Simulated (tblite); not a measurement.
**Question.** Give a GFN2-xTB geometry of InChI=1S/C6H11ClSi/c1-6-4-2-3-5-8(6)7/h8H,1-5H2/t8-/m0/s1.

**Answer.** 
Z-matrix in Å and degrees, rows numbered from 1:
```
C 
C   1  1.3265
C   2  1.5028  1  121.67
C   3  1.5317  2  112.14  1  -124.75
C   4  1.5270  3  113.51  2   -67.89
C   5  1.5281  4  112.60  3    70.63
Si  2  1.8848  1  124.70  3  -178.11
Cl  7  2.0246  2  111.62  1    18.34
H   1  1.0770  2  121.78  3   179.36
H   1  1.0801  2  122.07  3    -0.68
H   3  1.0930  2  109.83  1    -3.04
H   3  1.0938  2  108.96  1   114.87
H   4  1.0926  3  109.08  2    54.19
H   4  1.0927  3  108.36  2   171.16
H   5  1.0926  4  109.18  3   -51.23
H   5  1.0935  4  108.75  3  -168.15
H   6  1.0909  5  109.34  4  -179.72
H   6  1.0925  5  108.83  4    64.42
H   7  1.4678  2  111.29  1  -102.17
```

The C–C distances run from 1.327 Å (C1=C2, drawn double) to 1.532 Å (C3–C4, drawn single), a spread of 0.205 Å. Si7 (chlorine-bound silicon) is distorted tetrahedral (angles from 103.8° to 111.6°). Of the pairs four or more bonds apart, H10···H11 is among the closest relative to their van der Waals radii: 2.35 Å, 98 % of the sum of Bondi's values. The 6-membered ring C2–C3–C4–C5–C6–Si7 has internal angles of 103.8° to 113.6° (sum 666°, against 720° for a flat polygon); it is puckered, 0.24 Å rms from its mean plane, widest ring torsion 71°.

Computed geometry: GFN2-xTB, gas phase.

Point group: C1 (no symmetry element, even within 0.4 Å). Its GFN2-xTB frequencies are all real (lowest 55 cm⁻¹). The numbers are those of one conformer (C1–C2–C3–C4 -125°, C2–C3–C4–C5 -68°, C3–C4–C5–C6 71°, C4–C5–C6–Si7 -57°). 2 starts were optimised and ended at 0.00 and 0.90 kcal/mol (GFN2-xTB); the lowest of these is shown.

Time: 0.93 s of wall time. Hardware: Arm Neoverse N1, one thread (shared host). These figures are those of the optimisation.
